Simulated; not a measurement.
```yaml
crystal:
  periodic: [false, false, false]
  atoms:
    - {symbol: C, position_ang: [1.344563, -0.816538, -1.126800]}
    - {symbol: N, position_ang: [0.682093, -0.321459, -0.785641]}
    - {symbol: W, position_ang: [0.257510, 0.415900, -0.035931]}
    - {symbol: O, position_ang: [1.099477, 1.012789, 0.789431]}
    - {symbol: F, position_ang: [0.613583, 1.396290, -0.561375]}
    - {symbol: O, position_ang: [-0.955550, 0.603007, -0.313699]}
    - {symbol: C, position_ang: [-1.668910, 0.113392, -0.691797]}
    - {symbol: O, position_ang: [-0.050778, -0.308372, 0.923043]}
    - {symbol: C, position_ang: [-0.385435, -0.141733, 1.819109]}
    - {symbol: H, position_ang: [1.703168, -0.615295, -1.337724]}
    - {symbol: H, position_ang: [0.818496, -1.032468, -1.924011]}
    - {symbol: H, position_ang: [1.539529, -1.557618, -0.759423]}
    - {symbol: H, position_ang: [1.403563, 1.588081, 0.643239]}
    - {symbol: H, position_ang: [-1.283030, -0.139320, -1.385349]}
    - {symbol: H, position_ang: [-1.516853, -0.475401, -0.180628]}
    - {symbol: H, position_ang: [-1.987757, 0.513597, -0.737254]}
    - {symbol: H, position_ang: [0.109272, 0.247563, 2.192101]}
    - {symbol: H, position_ang: [-0.501180, -0.790926, 2.206463]}
    - {symbol: H, position_ang: [-0.898492, 0.244421, 1.780220]}
basis:
  gaussian: {orbitals: def2-mTZVP}
hamiltonian: {xc: {name: B2PLYP}}
```

```sh
$ dft run in.yaml --threads 4 --pin off --events-out ev --progress --plain --max-ram 46080MiB --backend cpu
```

Output, abridged:

```
Functional definition: B2PLYP
2228 factors; integrals over basis functions are off by at most 5.5e-4 eV
mean field evaluation 1: about -15101.3613 eV, gradient 1.8e2 eV
mean field evaluation 2: about -15101.6235 eV, gradient 1.8e2 eV
mean field evaluation 4: about -15139.1393 eV, gradient 8.7e1 eV
mean field evaluation 8: about -15151.2709 eV, gradient 9.7e-1 eV
mean field evaluation 16: about -15151.2891 eV, gradient 3.9e-2 eV
mean field evaluation 32: about -15151.2897 eV, gradient 6.7e-4 eV
mean field -15151.28974394 eV, -556.7996281767 hartree, gradient 8.1e-6 eV, S^2 0.000000; 3 other end points of the search recorded, 0 dependent functions left out; unrestricted orbitals would lower it
8 core orbitals not correlated: weight in the atoms' cores, before any rotation towards them, 1.000 or more for the frozen orbitals, at most 0.000 for the correlated occupied ones
reference -15151.28994174 eV, -556.7996354458 hartree; 33, 33 occupied and 192, 192 virtual orbitals, 2228 factors
second order -56.95891092 eV of doubles, -0.00000000 eV of singles
Total energy: -15166.66884769 eV, -557.3647998152 hartree
```

In this input the geometry is squeezed to about two thirds of its size. The run converged. The result belongs to that input, not to the molecule as meant.
